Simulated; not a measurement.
Reactions of C5H6, SMILES `C#CC(=C)C`.

Gas-phase electronic energies from the program, PBE0-D4/def2-TZVP geometries. CCSD(T)/CBS is the MP2 limit (def2-TZVPP, def2-QZVPP) plus CCSD(T) − MP2 in def2-TZVPP, frozen cores. This one scheme is used for every species, atoms too. DFT in def2-TZVPP. Open shells (•) are unrestricted, without spin–orbit coupling. Spin–orbit coupling would lower the free atoms: a little for C. Elements past krypton have def2 core potentials. Bonds to Sn are less sure, by a few kJ/mol each and by 10 to 20 or more in all where they break to atoms, as the def2 sets lack core-valence functions. One conformer a species, not always the lowest.

| reaction | PBE0-D4 (kJ/mol) | ωB97X-V (kJ/mol) | ωB97M-V (kJ/mol) | CCSD(T)/CBS(def2) (kJ/mol) |
| --- | --- | --- | --- | --- |
| `C#CC(=C)C` → `C#CC1CC1` | 25 | 23 | 31 | 40 |
| `C#CC(=C)C` + `N=CS` → `C=C(C)SC=N` + `C#C` | 34 | 31 | 30 | 26 |
| `C#CC(=C)C` → `C#C/C=C/C` | -3 | -1 | -1 | 0 |
| `C#CC(=C)C` + CH₃SH → `C#CC(=C)SC` + CH₄ | -7 | -1 | -2 | -4 |
| `C#CC(=C)C` + `[CH3][Sn][OH]` → `C[O][Sn][CH3]` + `C#CC=C` | 69 | 67 | 70 | 71 |
| `C#CC(=C)C` + `CCC` → `C#CCCC` + `C=CC` | 17 | 12 | 13 | 14 |
| `C#CC(=C)C` + H₂O → `C#CC(=C)O` + CH₄ | 22 | 21 | 22 | 33 |
| `C#CC(=C)C` → 5 C• + 6 H• | 4864 | 4798 | 4820 | 4803 |
| `C#CC(=C)C` + HCl → `C=C(C)Cl` + `C#C` | 49 | 41 | 41 | 44 |
| `C#CC(=C)C` → `C#CC=C` + `[CH2]` (triplet) | 447 | 459 | 451 | 449 |

Largest T1 diagnostic: 0.017, for `C[O][Sn][CH3]`.

Wall times of runs on species here (2 to 13 atoms): PBE0-D4/def2-TZVPP single point (20 runs), 0.2 to 5.5 s each on 2 to 4 threads; PBE0-D4/def2-TZVP vibrational analysis (18 runs), 0.8 s to 4.1 min each on 2 to 4 threads, plus one NVIDIA H100 GPU for one of the runs. They ran on various AMD EPYC, Arm Neoverse and Intel Xeon processors (where recorded). Some hosts and some GPUs were shared, so the times are rough. The program was a development build.
